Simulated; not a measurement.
`[SiH3][SiH]1[CH2][AlH]1` + `[OH][Cd][OH]` → `[OH][Cd][O][SiH3]` + `[CH2]1[AlH][SiH2]1`  (cleavage of the Si–Si bond)

Gas-phase electronic energies from the program, PBE0-D4/def2-TZVP geometries. CCSD(T)/CBS is the MP2 limit (def2-TZVPP, def2-QZVPP) plus CCSD(T) − MP2 in def2-TZVPP, frozen cores. Functionals use def2-TZVPP. B3LYP here is the variant with VWN-RPA as its local correlation; programs differ in this. HSE06 is defined as in plane-wave codes. def2 core potentials past Kr. For Cd outer-core shells are correlated without core-valence functions, which leaves a few kJ/mol of doubt a bond. Each species was taken in one conformer, which may not be the lowest.

| level | ΔE (kcal/mol) | difference from CCSD(T)/CBS |
| --- | --- | --- |
| PBE-D4 | -14.8 | 6.5 |
| B97M-V | -20.8 | 0.5 |
| B3LYP-D4 | -21.4 | -0.1 |
| HSE06-D4 | -17.5 | 3.8 |
| ωB97X-V | -22.1 | -0.8 |
| revPBE | -15.4 | 5.9 |
| BLYP | -20.4 | 0.9 |
| B3LYP | -22.4 | -1.1 |
| r2SCAN0 | -21.4 | -0.1 |
| CAM-B3LYP | -24.4 | -3.1 |
| HF/def2-SVP | -29.5 | -8.2 |
| CCSD(T)/def2-SVP | -23.2 | -1.9 |
| HF/def2-TZVPP | -30.8 | -9.5 |
| CCSD/def2-TZVPP | -23.8 | -2.5 |
| HF/CBS(def2) | -31.1 | -9.8 |
| CCSD/CBS(def2) | -22.6 | -1.3 |
| CCSD(T)/CBS | -21.3 | 0 |

Largest T1 diagnostic among the species: 0.017.

The D4 term adds +0.9 kcal/mol with B3LYP and +0.5 kcal/mol with PBE0; it sums over pairs of atoms, weighted by their polarisabilities, and B3LYP, whose exchange is more repulsive, gets the larger term. From BLYP to BHLYP (50 % exact exchange), in def2-TZVPP and without D4, ΔE moves by −5.5 kcal/mol.

CCSD(T)/CBS has its own doubt, a few kJ/mol and more with outer-core shells, so smaller differences from it don't rank the levels.

Wall times of runs on species here (5 to 11 atoms): PBE-D4/def2-TZVPP single point (4 runs), 0.5 to 3.9 s each; CCSD(T)/def2-SVP single point (4 runs), 1.1 to 8 s each; wB97X-V/def2-TZVPP single point (4 runs), 1.2 to 13 s each; B97M-V/def2-TZVPP single point (4 runs), 1.4 to 14 s each; PBE0-D4/def2-TZVP relaxation (4 runs), 12 to 83 s each; CCSD(T)/def2-TZVPP single point (4 runs), 11 s to 7.2 min each. They ran on 2 to 4 threads of various AMD EPYC and Arm Neoverse processors. The hosts were shared, and the program was a development build.
